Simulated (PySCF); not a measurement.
Q: Give a GFN2-xTB geometry of InChI=1S/C6H10O/c1-2-3-4-5-6-7/h2-5,7H,6H2,1H3/b3-2+,5-4-.

A: 
```
atom  x, y, z in Å
C1     3.1118    0.3741    0.0996
C2     1.7526    0.8827   -0.2342
C3     0.6164    0.2383    0.0304
C4    -0.6878    0.7548   -0.3112
C5    -1.8497    0.1510   -0.0570
C6    -2.0191   -1.1687    0.6396
O7    -3.3677   -1.4915    0.8896
H8     3.7047    0.2560   -0.8079
H9     3.0566   -0.5848    0.6093
H10    3.6355    1.0848    0.7394
H11    1.7191    1.8459   -0.7283
H12    0.6498   -0.7250    0.5204
H13   -0.6956    1.7114   -0.8178
H14   -2.7755    0.6148   -0.3710
H15   -1.6420   -1.9826    0.0104
H16   -1.4468   -1.1767    1.5816
H17   -3.7693   -0.7727    1.3902
```

Orientation and origin are arbitrary. Atoms count from 1 in this order. Of the pairs four or more bonds apart, C6···H12 is among the closest relative to their van der Waals radii: 2.71 Å, 93 % of the sum of Bondi's values. The 5 C–C bonds span 1.333 Å (C2=C3, drawn double) to 1.502 Å (C5–C6, drawn single), a spread of 0.169 Å.

Bonds between heavy atoms (Å): C1–C2 1.489, C2=C3 1.333, C3–C4 1.444, C4=C5 1.334, C5–C6 1.502, C6–O7 1.409.

Computed geometry: GFN2-xTB, gas phase.

Not checked by GFN2-xTB frequencies. The numbers are those of one conformer (C2–C3–C4–C5 -179°, C4–C5–C6–O7 174°, C5–C6–O7–H -56°).

Timing: the TDDFT B3LYP/def2-SVPD run behind this (17 atoms in its input) took 29 s of wall time on one thread of Arm Neoverse V2, with a peak memory of 0.87 GiB. The host was shared, so the time is rough.
